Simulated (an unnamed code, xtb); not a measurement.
Molecule: CN$_{2}$, net charge 0, triplet state. SMILES: [C]([N])[N]

Atoms: N1, C2, N3. Bonds: N1-C2, C2-N3.

Optimised bond lengths (Å) and angles (degrees) at several levels: GFN1-xTB with xtb; wB97X-V/def2-TZVP with the unnamed code; MP2/def2-TZVP with the unnamed code. The MP2 run is frozen-core, on an unrestricted Hartree–Fock reference that is spin-contaminated (⟨S²⟩ = 2.37, against 2 for a pure triplet).

```tsv
coordinate	GFN1-xTB	wB97X-V/def2-TZVP	MP2/def2-TZVP
N1-C2	1.212	1.224	(withheld)
C2-N3	1.212	1.224	(withheld)
N1-C2-N3	180.0	180.0	(withheld)
```

Q: Fill in the missing entries.

A: 
- N1-C2, MP2/def2-TZVP: 1.212
- C2-N3, MP2/def2-TZVP: 1.212
- N1-C2-N3, MP2/def2-TZVP: 180.0
